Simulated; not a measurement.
## Ligand exchange: Si(CH3)3Cl + BH(CH3)(NH2) → Si(CH3)3(NH2) + BH(CH3)Cl

Species: Si(CH3)3Cl (chlorotrimethylsilane), singlet; BH(CH3)(NH2), singlet; Si(CH3)3(NH2), singlet; BH(CH3)Cl, singlet. The partners trade Cl for NH2: Si–Cl and B–NH2 bonds give way to Si–NH2 and B–Cl.

Shapes, held fixed at every level: PBE0-D4/def2-TZVP. Flexible molecules stand in one conformer, not always the lowest. Programs: an electronic-structure code. The zero-point and thermal change to 298 K, harmonic and unscaled (PBE0-D4/def2-TZVP), is -6.1 kJ/mol.

| level | kind | ΔH(298 K) (kJ/mol) | less CCSD(T)/CBS estimate | core time (sum over the molecules) |
| --- | --- | --- | --- | --- |
| HF/def2-SVP | Hartree–Fock | +101.3 | +6.3 | – |
| HF/def2-TZVPP | Hartree–Fock | +94.3 | -0.7 | – |
| r2SCAN-D4/def2-TZVPP | meta-GGA | +97.2 | +2.2 | 68 s |
| B2PLYP/def2-TZVPP | double hybrid | +96.6 | +1.6 | 77 s |
| CCSD(T)/def2-SVP | coupled cluster or CI | +101.9 | +6.9 | 91 s |
| CCSD(T)/def2-TZVPP | coupled cluster or CI | +93.4 | -1.6 | 1.6 h |
| CCSD(T)/CBS estimate | coupled cluster or CI | +95.0 | 0.0 | 1.7 h |

The highest level, CCSD(T)/CBS estimate, gives ΔH(298 K) = +95.0 kJ/mol; the levels span +93.4 to +101.9. The column of differences is taken from that level and isn't an error. No measured value is set beside it here. The CBS estimate extrapolates MP2 from def2-TZVPP and def2-QZVPP and adds CCSD(T) − MP2 in the triple-zeta set, cores frozen. Core time is wall time times threads, on shared x86 and Arm servers, and rough.

Run times: 20 of the runs behind this (inputs of 7 to 16 atoms) needed 1.1 s to 16 min of wall time each (median 7.5 s), on 2 to 8 threads of Arm Neoverse V1 or Arm Neoverse V2 (where recorded). Of these: r2SCAN-D4/def2-TZVPP single point (4 runs), 2.8 to 7 s each; CCSD(T)/def2-TZVPP single point (4 runs), 13 s to 16 min each. This isn't a like-for-like benchmark. Some hosts were shared, and the program was a development build.
